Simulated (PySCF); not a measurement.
CH4Al, charge +1, singlet, geometry from GFN2-xTB (such geometries of metal compounds can be far from the true shape); HF/6-31G*, IEF-PCM(water) (PySCF).

Here is a job for PySCF.
```python
from pyscf import gto, scf, solvent

mol = gto.M(
    atom='''
Al   -0.401723   -0.561401   -0.272490
C     0.650632    0.903378    0.442878
H     0.453680    1.036325    1.520356
H     0.388167    1.839167   -0.079520
H     1.728748    0.714597    0.303410
H    -1.251991   -1.712141   -0.859143
''',
    basis='6-31g*',
    charge=1,
    spin=0,
    verbose=4,
)

mf = scf.RHF(mol)
mf = mf.PCM()
mf.with_solvent.method = 'IEF-PCM'
mf.with_solvent.eps = 78.3553
mf.kernel()
```

Output, abridged:

```
PySCF version 2.14.0

[INPUT] verbose = 4
[INPUT] num. atoms = 6
[INPUT] num. electrons = 22
[INPUT] charge = 1
[INPUT] spin (= nelec alpha-beta = 2S) = 0
[INPUT] symmetry False subgroup None
[INPUT] Mole.unit = angstrom
[INPUT] Symbol           X                Y                Z      unit          X                Y                Z       unit  Magmom
[INPUT]  1 Al    -0.401723000000  -0.561401000000  -0.272490000000 AA   -0.759146447939  -1.060894136057  -0.514931471683 Bohr   0.0
[INPUT]  2 C      0.650632000000   0.903378000000   0.442878000000 AA    1.229516287878   1.707137006957   0.836918126595 Bohr   0.0
[INPUT]  3 H      0.453680000000   1.036325000000   1.520356000000 AA    0.857330948193   1.958370426040   2.873056451839 Bohr   0.0
[INPUT]  4 H      0.388167000000   1.839167000000  -0.079520000000 AA    0.733529320594   3.475521927338  -0.150271021425 Bohr   0.0
[INPUT]  5 H      1.728748000000   0.714597000000   0.303410000000 AA    3.266860258390   1.350392619436   0.573361803454 Bohr   0.0
[INPUT]  6 H     -1.251991000000  -1.712141000000  -0.859143000000 AA   -2.365920100420  -3.235477576639  -1.623544971837 Bohr   0.0

nuclear repulsion = 44.6586329279664
number of shells = 22
number of NR pGTOs = 94
number of NR cGTOs = 40
basis = 6-31g*
ecp = {}

******** <class 'pyscf.solvent._attach_solvent.PCMRHF'> ********
method = PCMRHF
initial guess = minao
damping factor = 0
level_shift factor = 0
DIIS = <class 'pyscf.scf.diis.CDIIS'>
diis_start_cycle = 1
diis_space = 8
diis_damp = 0
SCF conv_tol = 1e-09
SCF conv_tol_grad = None
SCF max_cycles = 50
direct_scf = True
direct_scf_tol = 1e-13
******** <class 'pyscf.solvent.pcm.PCM'> (In testing) ********

WARN: PCM is an experimental feature. It is still in testing.
Features and APIs may be changed in the future.

lebedev_order = 29 (302 grids per sphere)
eps = 78.3553
frozen = False
Set gradient conv threshold to 3.16228e-05
Initial guess from minao.
PCM E_diel = -0.000513584233085962
Solvent Energy = -0.000513584233085962
init E= -281.916999790525
  HOMO = -0.308300004099209  LUMO = 0.013150256166087  gap/eV = 8.74711
PCM E_diel = -0.120213445741329
Solvent Energy = -0.120213445741329
cycle= 1 E= -281.908725236057  delta_E= 0.00827  |g|= 0.23  |ddm|= 1.76
  HOMO = -0.47028587680157  LUMO = 0.0327048145536542  gap/eV = 13.68707
PCM E_diel = -0.117795620204877
Solvent Energy = -0.117795620204877
cycle= 2 E= -281.939222188873  delta_E= -0.0305  |g|= 0.0647  |ddm|= 0.453
  HOMO = -0.45171267329638  LUMO = 0.0477081853137201  gap/eV = 13.58993
PCM E_diel = -0.118117108597297
Solvent Energy = -0.118117108597297
cycle= 3 E= -281.941661751361  delta_E= -0.00244  |g|= 0.0181  |ddm|= 0.134
  HOMO = -0.457589040743221  LUMO = 0.0474288714512803  gap/eV = 13.74224
PCM E_diel = -0.118309837475877
Solvent Energy = -0.118309837475877
cycle= 4 E= -281.941786709354  delta_E= -0.000125  |g|= 0.0037  |ddm|= 0.0218
  HOMO = -0.457815739367434  LUMO = 0.0471454712500387  gap/eV = 13.74069
PCM E_diel = -0.118417856400247
Solvent Energy = -0.118417856400247
cycle= 5 E= -281.9417953091  delta_E= -8.6e-06  |g|= 0.000662  |ddm|= 0.00768
  HOMO = -0.45803194157689  LUMO = 0.0470982619192237  gap/eV = 13.74529
PCM E_diel = -0.118454098839632
Solvent Energy = -0.118454098839632
cycle= 6 E= -281.941795665691  delta_E= -3.57e-07  |g|= 0.000109  |ddm|= 0.00196
  HOMO = -0.458058106918228  LUMO = 0.0470907538457663  gap/eV = 13.74580
PCM E_diel = -0.118458830305049
Solvent Energy = -0.118458830305049
cycle= 7 E= -281.941795675787  delta_E= -1.01e-08  |g|= 1.79e-05  |ddm|= 0.000405
  HOMO = -0.458058409543563  LUMO = 0.0470905518825348  gap/eV = 13.74580
PCM E_diel = -0.118459367242057
Solvent Energy = -0.118459367242057
cycle= 8 E= -281.941795676025  delta_E= -2.38e-10  |g|= 1.57e-06  |ddm|= 6.79e-05
  HOMO = -0.458058497062028  LUMO = 0.0470906039533436  gap/eV = 13.74581
PCM E_diel = -0.118459382049921
Solvent Energy = -0.118459382049921
Extra cycle  E= -281.941795676026  delta_E= -4.55e-13  |g|= 5.93e-07  |ddm|= 3.83e-06
converged SCF energy = -281.941795676026
```
